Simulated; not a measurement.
`[CH3][SnH]([OH])[OH]` + HBr → `[CH3][SnH]([OH])[Br]` + H₂O at 700 K and 1 bar (ligand exchange at the Sn–O bond).

Program: an electronic-structure code. Geometries: PBE0-D4/def2-TZVP. ΔE: electronic, gas phase. CBS: MP2 limit from def2 TZ/QZ plus the TZ coupled-cluster correction, frozen cores. This one scheme is used for every species. Elements past krypton have def2 core potentials. For Br, Sn outer-core shells are correlated without core-valence functions, which leaves a few kJ/mol of doubt a bond. Scalar relativity is left out up to krypton. Each species was taken in one conformer, which may not be the lowest.

```tsv
species	CCSD(T)/CBS energy (Eh)	H − E (kJ/mol)	S (J/(mol·K))
`[CH3][SnH]([OH])[OH]`	-406.08036	262.5	485.7
HBr	-2573.91920	36.5	223.7
`[CH3][SnH]([OH])[Br]`	-2903.65401	225.5	492.2
H₂O	-76.37941	80.5	218.4
```

H − E and S are ideal-gas, rigid-rotor, harmonic terms from PBE0-D4/def2-TZVP, for one conformer and one mirror image of each species. 1 Eh = 2625.50 kJ/mol, R = 8.31446 J/(mol·K).

Problem. By hand: ΔE, ΔH, ΔS and ΔG.

Solution. ΔE = (-2903.65401) + (-76.37941) − (-406.08036) − (-2573.91920) = -0.03386 Eh = -88.9 kJ/mol. Δ(H − E) = 225.5 + 80.5 − 262.5 − 36.5 = 7.0, so ΔH = -81.9 kJ/mol. ΔS = 492.2 + 218.4 − 485.7 − 223.7 = 1.2 J/(mol·K). ΔG = -81.9 − 700 × (1.2)/1000 = -82.7 kJ/mol.

Problem. By hand: the equilibrium constant, and the temperature at which ΔG would vanish if ΔH and ΔS stayed fixed.

Solution. log₁₀ K = −ΔG/(RT ln 10) = 6.2. ΔH and −TΔS have one sign here, so there is no such temperature.

The number of gas molecules stays the same, so ΔS is small and ΔH decides. A doubt of 5 kJ/mol in ΔE shifts log₁₀ K by 0.4 here. Other conformers and mirror images would add mixing entropy, several J/(mol·K) or more a flexible species. Modes under 60 cm⁻¹, often nearly free rotors, make the harmonic entropy too high. These are equilibria of isolated gas molecules and say nothing of rates. Largest T1 diagnostic: 0.013 (customary marks: 0.02 for closed shells, 0.045 for open ones).

ΔS is within the doubt of such terms, so its sign, and with it that verdict, could turn.

Wall times of runs on species here (2 to 10 atoms): PBE0-D4/def2-TZVP relaxation (4 runs), 0.8 s to 1.7 min each; PBE0-D4/def2-TZVP vibrational analysis (4 runs), 0.8 s to 2 min each. They ran on 2 to 4 threads of AMD EPYC 7R13 or Intel Xeon Platinum 8488C (where recorded). Some hosts were shared with other jobs. The program was a development build.
